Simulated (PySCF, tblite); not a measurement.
Species: C6H13N3Si.
Geometry (GFN2-xTB, Å), atoms numbered from 1 in this order:
```
atom  x, y, z in Å
C1    -2.264    0.392   -1.306
C2    -1.126    1.084   -0.656
N3    -1.016    2.385   -0.617
N4     0.104    2.692    0.047
C5     0.685    1.582    0.418
Si6    2.289    1.572    1.380
N7    -0.066    0.512   -0.004
C8     0.301   -0.876    0.181
C9    -0.849   -1.712    0.739
C10    0.852   -1.463   -1.119
H11   -2.918   -0.059   -0.561
H12   -1.925   -0.379   -1.995
H13   -2.830    1.139   -1.856
H14    2.053    0.907    2.669
H15    3.277    0.777    0.636
H16    2.724    2.948    1.550
H17    1.108   -0.865    0.924
H18   -1.590   -1.926   -0.026
H19   -0.460   -2.658    1.107
H20   -1.330   -1.193    1.565
H21    1.213   -2.473   -0.942
H22    0.084   -1.501   -1.887
H23    1.677   -0.856   -1.486
```

Level of theory: PBE0/pcSseg-1 in PySCF (dipole) on a GFN2-xTB geometry, gas phase.

Take the most abundant isotopes and a rigid rotor. The values belong to one conformer with, in the numbering `[CH3:1][c:2]1[n:3][n:4][c:5]([SiH3:6])[n:7]1[CH:8]([CH3:9])[CH3:10]`, C5–N7–C8–C9 132°.

**Question.** Give the principal moments of inertia and the rotational constants in GHz.

**Answer.** Ia = 348.92, Ib = 490.38, Ic = 725.82 u·Å²; 505379 MHz·u·Å²/I gives 1448, 1031 and 696.3 MHz, that is A = 1.4484, B = 1.0306, C = 0.6963 GHz.

**Question.** What kind of rotor is it?

**Answer.** An asymmetric top. Ray's parameter κ = (2B − A − C)/(A − C) = -0.111; −1 is the prolate and +1 the oblate limit.

**Question.** What does the inertial defect say?

**Answer.** Not planar: Δ = Ic − Ia − Ib = -113.48 u·Å². For a rigid frame Δ = −2 Σ m c², so Σ m c² = 56.74 u·Å² lies off the ab plane: 19.93 from hydrogen and 36.81 from heavier atoms. The atom farthest from that plane is 2.09 Å away.

**Question.** Give the other two planar moments, Paa and Pbb, and the rms extents of the mass along the axes.

**Answer.** Paa = Σ m a² = (Ib + Ic − Ia)/2 = 433.64 and Pbb = Σ m b² = (Ia + Ic − Ib)/2 = 292.18 u·Å². With the mass M = 155.09 u, the rms extents √(P/M) along a, b and c are 1.67, 1.37, 0.60 Å.

**Question.** List the rotational levels J(Ka,Kc) to J = 4 (cm⁻¹).

**Answer.** Above 0(0,0):
J = 1: 1(0,1) 0.0576, 1(1,1) 0.0715, 1(1,0) 0.0827
J = 2: 2(0,2) 0.1683, 2(1,2) 0.1756, 2(1,1) 0.2090, 2(2,1) 0.2509, 2(2,0) 0.2554
J = 3: 3(0,3) 0.3264, 3(1,3) 0.3292, 3(1,2) 0.3949, 3(2,2) 0.4237, 3(2,1) 0.4428, 3(3,1) 0.5237, 3(3,0) 0.5249
J = 4: 4(0,4) 0.5300, 4(1,4) 0.5309, 4(1,3) 0.6346, 4(2,3) 0.6504, 4(2,2) 0.6961, 4(3,2) 0.7605, 4(3,1) 0.7684, 4(4,1) 0.8919, 4(4,0) 0.8922
Those of J = 1 are B + C, A + C and A + B.

**Question.** Predict some low-J microwave lines.

**Answer.** The dipole components are |μa| = 2.68 D, |μb| = 5.28 D, |μc| = 0.25 D. Intensities carry the squares of the components, which stand as 0.26 : 1.00 : 0.00 (a : b : c). Some lines, for components of 0.1 D or more:

```csv
type,branch,"J(Ka,Kc)",MHz,lower level (cm⁻¹)
a,Q,"1(1,0) ← 1(1,1)",334,0.072
c,Q,"1(1,1) ← 1(0,1)",418,0.058
b,Q,"1(1,0) ← 1(0,1)",752,0.058
a,Q,"2(1,1) ← 2(1,2)",1003,0.176
b,Q,"2(1,1) ← 2(0,2)",1222,0.168
c,Q,"2(2,1) ← 2(1,1)",1253,0.209
b,Q,"2(2,0) ← 2(1,1)",1389,0.209
a,R,"1(0,1) ← 0(0,0)",1727,0.000
b,Q,"2(2,1) ← 2(1,2)",2256,0.176
b,R,"2(0,2) ← 1(1,1)",2900,0.072
a,R,"2(0,2) ← 1(0,1)",3318,0.058
b,R,"2(1,2) ← 1(0,1)",3537,0.058
a,R,"2(1,1) ← 1(1,0)",3788,0.083
c,R,"2(2,1) ← 1(1,1)",5376,0.072
b,R,"2(2,0) ← 1(1,1)",5511,0.072
```

**Question.** Estimate the classical rotational partition function at 50 K, 298.15 K and 500 K.

**Answer.** Point group C1, symmetry number σ = 1; q = (√π/σ)·√((kT/h)³/(ABC)), k/h = 20836.6 MHz/K: 58500 at 50 K, 851000 at 298.15 K, 1850000 at 500 K.

Its GFN2-xTB frequencies are all real (lowest 53 cm⁻¹). These are rigid-rotor constants of the computed structure; measured ground-state constants (B0) also hold zero-point vibration. A rigid rotor knows nothing of internal rotation, which can split or shift real lines. Quadrupole hyperfine structure (14N) is left out.

Wall time with 23 atoms in the input: PBE0/pcSseg-1 NMR shielding in PySCF, 72 s, on one thread of Arm Neoverse V1. The hosts were shared with other jobs, which can slow a run.
